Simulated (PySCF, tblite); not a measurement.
Compound: C₂H₆B₃ClS.
Atom-mapped SMILES: `[CH3:1][B:2]1[BH:3][S:4][B:5]([Cl:6])[CH2:7]1` (hydrogens: H8, H9, H10 on C1; H11 on B3; H12, H13 on C7)

Cartesian coordinates in Å at the GFN2-xTB level; atoms count from 1:
```
atom  x, y, z in Å
C1    -1.8828   -0.0186   -0.0129
B2    -0.3760   -0.2328    0.3928
B3     0.4642    0.4149    1.6649
S4     1.9528    1.1427    0.9796
B5     1.7273    0.3963   -0.6813
Cl6    2.5495    0.9924   -2.0521
C7     0.6580   -0.7673   -0.7018
H8    -2.2551   -0.7747   -0.7013
H9    -1.9730    0.9365   -0.5329
H10   -2.5575    0.0315    0.8386
H11    0.3039    0.5608    2.8135
H12    1.1303   -1.6833   -0.3374
H13    0.2540   -0.9979   -1.6873
```

Jobs on this species (13 atoms, 66 electrons) with PySCF (density fitting) and tblite. Hardware of each: an Arm Neoverse V1 with one thread, shared host. The host was shared with other jobs, so the times are rough.

```csv
level and settings,work,basis functions,SCF cycles,wall time
PBE0/def2-SVPD,"8 singlets by full TDDFT, 3 Tamm–Dancoff triplets, polarisability",202,?,?
PBE0/pcSseg-1,"shieldings, ring-centre shieldings, charges and field gradients",163,12,22 s
GFN2-xTB,L-BFGS relaxation,–,–,–
```

Fill in the missing figures.

- PBE0/def2-SVPD; 8 singlets by full TDDFT, 3 Tamm–Dancoff triplets, polarisability: 34 s, 13 SCF cycles
